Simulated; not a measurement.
Neutral curium inside a hard spherical wall (all orbitals vanish at R), configuration held at [Rn] 5f7 6d1 7s2 and not refilled when levels cross. Method: scalar-relativistic Kohn-Sham, r2SCAN, spin-polarised, spherical densities, finite nucleus; open shells are filled with parallel spins first (spin-orbit coupling, left out, can overturn this in heavy ions); meta-GGA in the generalised Kohn-Sham scheme; Fermi nuclear charge, rms radius 5.8153 fm; computed with a radial shooting solver on a logarithmic mesh with Libxc functionals. Eigenvalues in eV for spin up, with the zero of energy where the potential of the charges vanishes at infinity; a dash marks a level that is unbound or too diffuse for the functional's potential to be trusted. A positive occupied level is held by the wall or, in an anion where self-interaction has pushed it up, behind a barrier. The pressure on the wall is -dE/dV.

R (bohr)  E (hartree)  kinetic (hartree)    e(6p)   e(5f)   e(7s)   e(6d)  e(7p, empty)  e(7d, empty)  pressure (GPa)
free      -31203.2670          37341.270  -28.045  -8.698  -4.932  -2.519        -1.100             -               0
15        -31203.2670          37341.270  -28.044  -8.697  -4.931  -2.517        -1.088         1.415        0.000118
12        -31203.2668          37341.273  -28.021  -8.673  -4.914  -2.497        -1.020         2.258         0.00412
10        -31203.2651          37341.290  -27.913  -8.564  -4.833  -2.403        -0.802         3.498          0.0459
8         -31203.2522          37341.385  -27.440  -8.081  -4.444  -1.982         0.050         6.331           0.539
7         -31203.2268          37341.538  -26.846  -7.466  -3.868  -1.427         1.201         9.246            1.91
4         -31202.2626          37345.828  -20.041   0.150   9.397   7.186        23.162        46.526             187
2         -31173.2396          37453.536   57.401  66.885  214.53  117.20        274.42        348.43           39800

Cost: 8 timed runs behind this needed 0.22 to 0.27 s of wall time each (median 0.25 s), on one thread (processor not recorded).
